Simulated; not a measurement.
Values are calculated unless marked as measured or tabulated.
Cm XXVI, 71 electrons, occupied as [Xe] 4f14 5d3 (the NIST ground configuration). Level of theory: scalar-relativistic Kohn-Sham, LB94 model potential, spin-polarised, spherical densities, finite nucleus; open shells are filled with parallel spins first (spin-orbit coupling, left out, can overturn this in heavy ions); Fermi nuclear charge, rms radius 5.8153 fm (a radial shooting solver on a logarithmic mesh with Libxc functionals).

Normalised radial functions P(r) = r R(r), r in bohr:

| r | 4f down | 5s down | 5p up |
|---|---|---|---|
| 0.001967 | 0.0000 | 0.2638 | 0.0207 |
| 0.002562 | 0.0000 | 0.2941 | 0.0312 |
| 0.003336 | 0.0000 | 0.3188 | 0.0468 |
| 0.004343 | 0.0000 | 0.3316 | 0.0697 |
| 0.005656 | 0.0001 | 0.3243 | 0.1024 |
| 0.007364 | 0.0002 | 0.2865 | 0.1479 |
| 0.009666 | 0.0004 | 0.2043 | 0.2105 |
| 0.01259 | 0.0011 | 0.0752 | 0.2860 |
| 0.01639 | 0.0029 | -0.0986 | 0.3691 |
| 0.02134 | 0.0072 | -0.2921 | 0.4420 |
| 0.02779 | 0.0175 | -0.4494 | 0.4710 |
| 0.03618 | 0.0410 | -0.4859 | 0.4086 |
| 0.04712 | 0.0914 | -0.3186 | 0.2107 |
| 0.06185 | 0.1965 | 0.0757 | -0.1323 |
| 0.08053 | 0.3830 | 0.5161 | -0.4908 |
| 0.1049 | 0.6822 | 0.6906 | -0.6472 |
| 0.1365 | 1.0885 | 0.3211 | -0.3763 |
| 0.1778 | 1.5197 | -0.4590 | 0.2848 |
| 0.2315 | 1.8127 | -0.9747 | 0.8623 |
| 0.3015 | 1.8076 | -0.5608 | 0.7348 |
| 0.3957 | 1.4486 | 0.6439 | -0.2320 |
| 0.5152 | 0.9021 | 1.5328 | -1.2461 |
| 0.6709 | 0.4099 | 1.4433 | -1.5009 |
| 0.8736 | 0.1251 | 0.7566 | -0.9835 |
| 1.138 | 0.0226 | 0.2167 | -0.3601 |
| 1.481 | 0.0020 | 0.0301 | -0.0667 |
| 1.929 | 0.0001 | 0.0017 | -0.0053 |

4f down: eigenvalue -1101.2 eV, 0 radial nodes, <r> = 0.321 bohr, 90 % of the charge inside 0.493 bohr. 5s down: eigenvalue -967.24 eV, 4 radial nodes at r = 0.0142, 0.0591, 0.153, 0.345 bohr, <r> = 0.586 bohr, 90 % of the charge inside 0.821 bohr. 5p up: eigenvalue -828.76 eV, 3 radial nodes at r = 0.0562, 0.160, 0.375 bohr, <r> = 0.647 bohr, 90 % of the charge inside 0.908 bohr.

Timing: the run behind this took 0.25 s on one thread (processor not recorded).
